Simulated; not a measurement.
**What each rung costs, and what it gives**

Saddle point of CH₅Cl₃Si, singlet (SiHCl₃ ([Cl][SiH]([Cl])[Cl]) + CH₄ → CH₄Cl₂Si ([CH3][SiH]([Cl])[Cl]) + HCl; bonds formed: Si1–C7, Cl2–H6; bonds broken: Si1–Cl2, H6–C7), PBE0-D4/def2-TZVP structure:

```
10
angstrom
Si -0.3131 0.3093 -0.8968
Cl 2.0035 1.0970 -0.6152
Cl 0.3107 -1.0147 -2.3035
Cl -2.3206 -0.2842 -0.7037
H -0.5479 1.7351 -1.1163
H 0.9113 0.2311 0.4157
C 0.0418 -0.3877 1.0685
H -0.7414 0.1738 1.5711
H 0.9065 -0.4509 1.7470
H -0.2508 -1.4089 0.8332
```

Barriers are electronic and count from the start structure reached by relaxing down the imaginary mode.

Computed with an electronic-structure code (basis: as named in each row); correlated methods freeze the cores. B3LYP uses VWN-RPA correlation. Extrapolation: Hartree–Fock as exp(−7.88 √X), correlation as X^−2.97.

Times are rough, for one single point on 8 threads of a shared host (Arm Neoverse V2).

The estimate by CCSD(T) at an estimated basis limit (MP2 extrapolated from triple and quadruple zeta, plus CCSD(T) − MP2 in triple zeta) is 2.941 eV.

```json
{"method": "HF", "basis": "STO-3G", "time (s)": "under 1", "barrier (eV)": "5.130", "method less estimate": "2.189"}
{"method": "PBE-D4", "basis": "STO-3G", "time (s)": "under 1", "barrier (eV)": "3.318", "method less estimate": "0.377"}
{"method": "SPW92", "basis": "def2-SVP", "time (s)": "under 1", "barrier (eV)": "2.120", "method less estimate": "-0.821"}
{"method": "B3LYP-D4", "basis": "6-31G", "time (s)": "under 1", "barrier (eV)": "2.742", "method less estimate": "-0.199"}
{"method": "PBE-D4", "basis": "def2-SVP", "time (s)": "under 1", "barrier (eV)": "2.526", "method less estimate": "-0.414"}
{"method": "PBE0-D4", "basis": "def2-SVP", "time (s)": "under 1", "barrier (eV)": "2.719", "method less estimate": "-0.222"}
{"method": "SPW92", "basis": "def2-TZVPP", "time (s)": "under 1", "barrier (eV)": "2.107", "method less estimate": "-0.834"}
{"method": "PBE-D4", "basis": "def2-TZVPP", "time (s)": "1", "barrier (eV)": "2.527", "method less estimate": "-0.413"}
{"method": "BLYP-D4", "basis": "def2-TZVPP", "time (s)": "1", "barrier (eV)": "2.798", "method less estimate": "-0.143"}
{"method": "B3LYP-D4", "basis": "def2-TZVPP", "time (s)": "2", "barrier (eV)": "2.933", "method less estimate": "-0.008"}
{"method": "BHLYP-D4", "basis": "def2-TZVPP", "time (s)": "2", "barrier (eV)": "3.163", "method less estimate": "0.223"}
{"method": "CAM-B3LYP-D4", "basis": "def2-TZVPP", "time (s)": "2", "barrier (eV)": "3.000", "method less estimate": "0.059"}
{"method": "CCSD(T)", "basis": "def2-SVP", "time (s)": "2", "barrier (eV)": "3.288", "method less estimate": "0.347"}
{"method": "PBE0-D4", "basis": "def2-TZVPP", "time (s)": "2", "barrier (eV)": "2.711", "method less estimate": "-0.230"}
{"method": "wB97M-V", "basis": "def2-SVP", "time (s)": "3", "barrier (eV)": "2.878", "method less estimate": "-0.063"}
{"method": "r2SCAN-D4", "basis": "def2-TZVPP", "time (s)": "3", "barrier (eV)": "2.710", "method less estimate": "-0.230"}
{"method": "RPA on PBE", "basis": "def2-TZVPP", "time (s)": "3", "barrier (eV)": "3.037", "method less estimate": "0.097"}
{"method": "r2SCAN0-D4", "basis": "def2-TZVPP", "time (s)": "3", "barrier (eV)": "2.822", "method less estimate": "-0.119"}
{"method": "PBE-QIDH", "basis": "def2-TZVPP", "time (s)": "4", "barrier (eV)": "2.870", "method less estimate": "-0.071"}
{"method": "B2PLYP", "basis": "def2-TZVPP", "time (s)": "4", "barrier (eV)": "3.022", "method less estimate": "0.081"}
{"method": "wB97X-V", "basis": "def2-TZVPP", "time (s)": "5", "barrier (eV)": "2.956", "method less estimate": "0.016"}
{"method": "B97M-V", "basis": "def2-TZVPP", "time (s)": "6", "barrier (eV)": "2.939", "method less estimate": "-0.002"}
{"method": "wB97M-V", "basis": "def2-TZVPP", "time (s)": "6", "barrier (eV)": "2.880", "method less estimate": "-0.061"}
{"method": "MP2", "basis": "def2-QZVPP", "time (s)": "13", "barrier (eV)": "2.884", "method less estimate": "-0.057"}
{"method": "CCSD(T)", "basis": "def2-TZVPP", "time (s)": "100", "barrier (eV)": "3.014", "method less estimate": "0.073"}
```

All methods are single points on the PBE0-D4 structures.

T1 diagnostic: at most 0.010.

Labels in which every atom is bracketed show which atoms are joined, not bond orders.
